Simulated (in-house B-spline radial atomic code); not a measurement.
Radial electron density of Fr, [Rn] 7s1. Computed with a radial B-spline atomic code at the basis-set limit: scalar-relativistic (X2C) r2SCAN, spin-polarised, spherical fractional occupations, Fermi nucleus of rms radius 5.6951 fm.

One-electron X2C: radii and densities carry no picture-change correction, so inner-shell <1/r> comes out high (for 1s by about 2 % at Z = 33, 5 % at 54, 10 % at 75, 30 % at 118) and <r> low.

Columns: r (bohr), 4πr²n(r) (electrons per bohr), bar.

```
 0.00023    4.564 #
0.000293    6.259 ##
0.000372    8.481 ##
0.000474    11.47 ###
0.000603    15.38 ####
0.000768    20.51 #####
0.000978    27.12 #######
 0.00124    35.35 #########
 0.00158    45.77 ############
 0.00202    58.52 ###############
 0.00257       73 ###################
 0.00327    88.82 #######################
 0.00416    104.7 ###########################
 0.00529    118.6 ###############################
 0.00673      128 ##################################
 0.00857    130.6 ##################################
  0.0109    125.6 #################################
  0.0139    115.8 ##############################
  0.0177    108.5 ############################
  0.0225    112.9 ##############################
  0.0286    132.5 ###################################
  0.0364    157.8 #########################################
  0.0464      168 ############################################
  0.0591    152.4 ########################################
  0.0752    132.4 ###################################
  0.0957      139 ####################################
   0.122    158.9 ##########################################
   0.155    143.2 ######################################
   0.197    102.5 ###########################
   0.251    96.62 #########################
    0.32    111.4 #############################
   0.407    88.74 #######################
   0.518    49.96 #############
   0.659     34.5 #########
   0.839    28.95 ########
    1.07    18.55 #####
    1.36    10.39 ###
    1.73      6.9 ##
     2.2     4.52 #
     2.8     2.23 #
    3.57   0.8409 
    4.54   0.3644 
    5.78   0.2132 
    7.36    0.103 
    9.36  0.03003 
    11.9 0.004638 
    15.2 0.0003272 
    19.3 1.079e-05
```

On this grid the curve has 4 maxima, near 0.00857, 0.0464, 0.122, 0.32 bohr.

The 6p up radial function P(r) = rR(r), positive near the nucleus:

```csv
r (bohr),P
0.000474,0.0007549
0.000768,0.001456
0.00124,0.002854
0.00202,0.005762
0.00327,0.01162
0.00529,0.02319
0.00857,0.04473
0.0139,0.07964
0.0225,0.1201
0.0364,0.1268
0.0591,0.02761
0.0957,-0.1496
0.155,-0.1055
0.251,0.2195
0.407,0.0535
0.659,-0.3897
1.07,0.1055
1.73,0.7469
2.8,0.5584
4.54,0.1512
7.36,0.01479
```

Timing: the run behind this needed 0.43 s (wall time) on one thread (processor not recorded).
